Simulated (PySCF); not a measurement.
CH7ClOSi3, SMILES [C@H]1([SiH2][Si@H](Cl)[SiH2]1)O. Atoms are numbered in the order given.

```xyz
13

O     -1.6950     0.0590     1.2580
C     -1.6757    -0.7603     0.0705
Si    -0.0456    -1.7720     0.2932
Si     1.1266     0.1192    -0.5103
Cl     1.6905     1.5483     0.9118
Si    -1.0631     0.3734    -1.3787
H     -2.2559     0.8395     1.0837
H     -2.6150    -1.3421    -0.0794
H      0.0425    -2.8513    -0.7598
H      0.1425    -2.3659     1.6614
H      2.2838    -0.0625    -1.4533
H     -1.7705     1.7071    -1.3497
H     -1.2033    -0.2440    -2.7488
```

Coordinates come from a PBE-D3(BJ)/def2-SVP optimisation. The structure was generated by enumeration; whether it is a known compound was not checked. The values are those of a single conformer.

Computed with ωB97X/def2-TZVP in PySCF.

ESP charges are fitted to the potential on shells at 1.4 to 2.0 van der Waals radii. Atomic charges (e):

```tsv
atom	meta-Löwdin	ESP fit	Löwdin	IAO	Mulliken
O1	-0.54	-0.54	-0.03	-0.55	-0.44
C2	-0.31	-0.05	-0.54	?	-0.16
Si3	0.40	0.19	0.20	0.50	0.15
Si4	0.35	0.09	-0.15	?	0.21
Cl5	-0.30	-0.14	0.18	-0.32	-0.23
Si6	0.35	0.10	0.18	0.46	0.09
H7	0.34	0.40	0.18	?	0.32
H8	0.11	0.10	0.12	?	0.12
H9	-0.09	-0.07	-0.02	-0.12	-0.02
H10	-0.07	-0.01	-0.02	-0.09	0.00
H11	-0.07	-0.01	-0.03	-0.10	-0.01
H12	-0.08	-0.03	-0.03	-0.11	-0.01
H13	-0.08	-0.03	-0.03	-0.11	-0.01
```

Task: Fill in the missing entries. (The exact figures need the calculation; the answer reports its results.)

Result: 
- C2, IAO: -0.43
- Si4, IAO: 0.40
- H7, IAO: 0.36
- H8, IAO: 0.13

Task: Give the Mayer and Wiberg (Löwdin basis) orders of the bonds. (An estimate is asked for; the answer gives what the named calculation found.)

Result: 
```csv
bond,Mayer,Wiberg
O1–C2,0.97,1.50
C2–Si3,0.90,1.07
Si3–Si4,0.93,1.05
Si4–Cl5,1.12,1.77
C2–Si6,0.92,1.07
Si4–Si6,0.93,1.04
O1–H7,0.89,1.01
C2–H8,0.92,0.87
Si3–H9,0.94,0.92
Si3–H10,0.96,0.94
Si4–H11,0.93,0.94
Si6–H12,0.95,0.93
Si6–H13,0.95,0.93
```
